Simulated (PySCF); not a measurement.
Work out the structure from these simulated measurements.

Formula: C5H7FN2.

- 13C NMR: chemical shifts (computed TMS as zero) by class: 160.7 (1 C), 141.3 (1 C), 100.5 (1 C), 34.9 (1 C), 8.4 (1 C) ppm [GIAO PBE0/pcSseg-1]
- Triplet: lowest triplet excitation (Tamm–Dancoff): 4.69 eV [TDA PBE0/def2-SVPD]
- Polarisability: 72.1 au [PBE0/def2-SVPD]
- Rotational structure: rotational constants A, B, C: 3.451, 2.022, 1.296 GHz [GFN2-xTB]
- 1H NMR: chemical shifts (computed TMS as zero) by class: 7.36 (1 H), 3.80 (3 H), 2.14 (3 H) ppm [GIAO PBE0/pcSseg-1]
- Dipole: 0.99 D [PBE0/def2-SVPD]
- NMR, other nuclei: isotropic shieldings of nuclei other than C and H, by class: -56 (1 N), 64 (1 N), 323 (1 F) ppm [GIAO PBE0/pcSseg-1]
- UV, first state: lowest singlet excitation: 6.19 eV (200 nm, f = 0.003) [TDDFT PBE0/def2-SVPD]
- Couplings: largest of the computed one-bond spin–spin couplings (means over like bonds): 19F–13C -339.6, 13C–1H +194.9, 13C–1H +144.7 (×3), 13C–1H +134.0 (×3), 13C–13C +97.9, 13C–13C +60.0, 13C–13C +51.6, 15N–13C -21.0 Hz [B3LYP/pcJ-1, spin–dipole term left out for some pairs]

Electronic properties: PySCF, gas phase, density fitting. Levels stand in brackets. Isolated species at its GFN2-xTB geometry, gas phase. GFN2-xTB frequencies show an imaginary mode (28i cm⁻¹), so this geometry is no minimum at that level. NMR values are class means; diastereotopic atoms form classes of their own.

Question: What is the compound? Reason from the data.

Answer: Numbering: `[CH3:1][c:2]1[cH:3][n:4][n:5]([CH3:6])[c:7]1[F:8]`. Its formula, C5H7FN2, gives 3 degrees of unsaturation: 1 ring and 2 π bonds in the structure found (Kekulé form). 5 carbons fall into 5 classes; from least to most shielded: aromatic C–F carbon [C7] (160.7 ppm), aromatic CH next to a ring nitrogen [C3] (141.3 ppm), substituted aromatic carbon [C2] (100.5 ppm), N-methyl carbon [C6] (34.9 ppm), benzylic-type carbon [C1] (8.4 ppm). Hydrogen classes from least to most shielded: 1 H on an aromatic CH next to a ring nitrogen, C3 (7.36 ppm), 3 H on an N-methyl carbon, C6 (3.80 ppm), 3 H on a benzylic-type carbon, C1 (2.14 ppm). The other shieldings belong to: -56 ppm, pyridine-type nitrogen [N4]; 64 ppm, pyrrole-type nitrogen [N5]; 323 ppm, aryl fluorine [F8]. The couplings run between: -339.6 Hz, aryl fluorine [F8] and aromatic C–F carbon [C7]; +194.9 Hz, aromatic CH next to a ring nitrogen [C3] and its hydrogen; +144.7 Hz, N-methyl carbon [C6] and its hydrogen (with 2 like pairs); +134.0 Hz, benzylic-type carbon [C1] and its hydrogen (with 2 like pairs); +97.9 Hz, substituted aromatic carbon [C2] and aromatic C–F carbon [C7]; +60.0 Hz, substituted aromatic carbon [C2] and aromatic CH next to a ring nitrogen [C3]; +51.6 Hz, benzylic-type carbon [C1] and substituted aromatic carbon [C2]; -21.0 Hz, pyrrole-type nitrogen [N5] and aromatic C–F carbon [C7]. By its constants the optimised geometry is an asymmetric top. Structure: `CC1=C(F)N(C)N=C1`. Computed isomers that give other values at the same levels: `CCn1ccc(F)n1` (13C chemical shifts (computed TMS as zero) by class: 172.9 (1 C), 131.7 (1 C), 96.7 (1 C), 50.5 (1 C), 20.5 (1 C) ppm); `FCCn1ccnc1` (rotational constant A: 4.989 GHz; this holds for the one conformer computed); `CCn1nccc1F` (rotational constant A: 3.235 GHz; this holds for the one conformer computed). The assignments are read from this structure; whether some other isomer fits the data as well wasn't checked.

Cost: 6 timed runs behind this (inputs of 15 atoms) took 39 s to 2.2 min of wall time each (median 62 s), on one thread of Arm Neoverse V1 or Arm Neoverse V2 (where recorded). For example: TDDFT PBE0/def2-SVPD, 39 s; PBE0/pcSseg-1 NMR shielding (2 runs), 62 to 63 s each; B3LYP/pcJ-1 indirect spin-spin coupling, 1.7 min. Each time covers all that its run computed. Some hosts were shared, so the times are rough.
